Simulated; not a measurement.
Species: the indium ion In3.5+. Configuration: [Kr] 4d(up 5, down 4.5) (fractional occupations, a model configuration). All-electron calculation, scalar-relativistic Kohn-Sham, PBE, spin-polarised, spherical densities, finite nucleus; Fermi nuclear charge, rms radius 4.6156 fm. Program: a radial shooting solver on a logarithmic mesh with Libxc functionals.

Unscreened Slater integrals over Kohn-Sham orbitals (hartree). They are taken over the spin-up orbitals.

integral     value
F0(4d,4d)  0.80189
F2(4d,4d)  0.40353
F4(4d,4d)  0.26565
F0(4d,4p)  0.87851
F2(4d,4p)  0.44047
G1(4d,4p)  0.55802
G3(4d,4p)  0.34306
F0(4d,4s)  0.90523
G2(4d,4s)  0.41737
F0(4p,4p)  0.98140
F2(4p,4p)  0.51517
F0(4p,4s)   1.0190
G1(4p,4s)  0.69270
F0(4s,4s)   1.0620

Derived for the open shells (J is the average intra-shell exchange parameter used in DFT+U). 4d: Racah B = F2/49 - 5 F4/441 = 0.005223 hartree, C = 35 F4/441 = 0.02108 hartree, C/B = 4.04, F4/F2 = 0.658, J = (F2 + F4)/14 = 0.04780 hartree.

Timing: the calculation behind this took 0.25 s on one thread (processor not recorded).
